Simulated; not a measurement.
Reactions of dimethylcadmium, C$_{2}$H$_{6}$Cd.

Computed with an electronic-structure code on PBE0-D4/def2-TZVP structures; ΔE is electronic, products minus reactants. CCSD(T)/CBS adds triple-zeta CCSD(T) − MP2 to the extrapolated MP2 energy (def2 sets, frozen cores). This one scheme is used for every species, atoms too. Functionals use def2-TZVPP. B3LYP here is the variant with VWN-RPA as its local correlation; programs differ in this. No spin–orbit coupling; open shells (•) take unrestricted orbitals. Spin–orbit coupling would lower the free atoms: a little for C. Elements past krypton have def2 core potentials. For Br, Cd, Ge, Zr outer-core shells are correlated without core-valence functions, so the limit isn't a true one: a few kJ/mol of doubt a bond, and 10 to 20 or more in all where bonds break to atoms. Scalar relativity is left out up to krypton. One conformer a species, not always the lowest.

```
                                                                                 reaction  MP2/CBS(def2) (kcal/mol)  PBE0-D4 (kcal/mol)  B2PLYP (kcal/mol)  B3LYP-D4 (kcal/mol)  CCSD(T)/CBS(def2) (kcal/mol)
                                           `[CH3][Cd][CH3]` + H₂S → `[CH3][Cd][SH]` + CH₄                     -30.2               -30.4              -29.9                -30.3                         -30.1
                              `[CH3][Cd][CH3]` + `CB(Cl)Br` → `[CH3][Cd][Br]` + `CB(C)Cl`                     -24.4               -27.0              -26.6                -27.3                         -26.5
                            `[CH3][Cd][CH3]` + `CC(C)(C)O` → `[CH3][Cd][O]C(C)(C)C` + CH₄                     -10.7                -9.9              -11.1                -12.4                         -11.1
                            `[CH3][Cd][CH3]` + `CCC(C)CS` → `C[CH2][Cd][CH3]` + `CC(C)CS`                       4.3                 4.1                3.6                  3.7                           4.2
                                               `[CH3][Cd][CH3]` → 2 C• + Cd (atom) + 6 H•                     693.6               692.5              682.7                688.7                         690.8
                                          `[CH3][Cd][CH3]` + NH₃ → `[CH3][Cd][NH2]` + CH₄                      -4.6                -4.1               -5.3                 -5.3                          -4.7
                                            `[CH3][Cd][CH3]` + H–F → `[CH3][Cd][F]` + CH₄                     -17.7               -19.8              -21.9                -22.7                         -19.6
`[CH3][Cd][CH3]` + `[OH][Zr]([OH])([F])[F]` → `[CH3][Cd][OH]` + `[CH3][Zr]([OH])([F])[F]`                      33.0                31.9               32.4                 31.7                          31.4
            `[CH3][Cd][CH3]` + `C[CH2][GeH2][Cl]` → `[CH3][Cd][Cl]` + `C[CH2][GeH2][CH3]`                     -14.6               -15.0              -14.7                -14.8                         -15.9
                                           `[CH3][Cd][CH3]` + HCl → `[CH3][Cd][Cl]` + CH₄                     -38.9               -39.6              -39.8                -40.2                         -39.4
```

Largest T1 diagnostic: 0.017, for `[OH][Zr]([OH])([F])[F]`.

Wall-clock times of runs on species here (2 to 19 atoms): PBE0-D4/def2-TZVPP single point (23 runs), 0.15 to 17 s each on 2 to 4 threads, plus one NVIDIA H100 GPU for 3 of the runs; B3LYP-D4/def2-TZVPP single point (23 runs), 0.25 to 15 s each on 2 to 4 threads, plus one NVIDIA H100 GPU for 3 of the runs; PBE0-D4/def2-TZVP relaxation (23 runs), 0.6 to 72 s each on 2 to 4 threads, plus one NVIDIA H100 GPU for 4 of the runs; CCSD(T)/def2-TZVPP single point (23 runs), 0.25 s to 17 min each on 2 to 4 threads, plus one NVIDIA H100 GPU for 5 of the runs; PBE0-D4/def2-TZVP vibrational analysis (19 runs), 1.2 s to 3.1 min each on 2 to 4 threads, plus one NVIDIA H100 GPU for one of the runs. They ran on various AMD EPYC and Arm Neoverse processors (where recorded). Some hosts and some GPUs were shared with other jobs. The program was a development build.
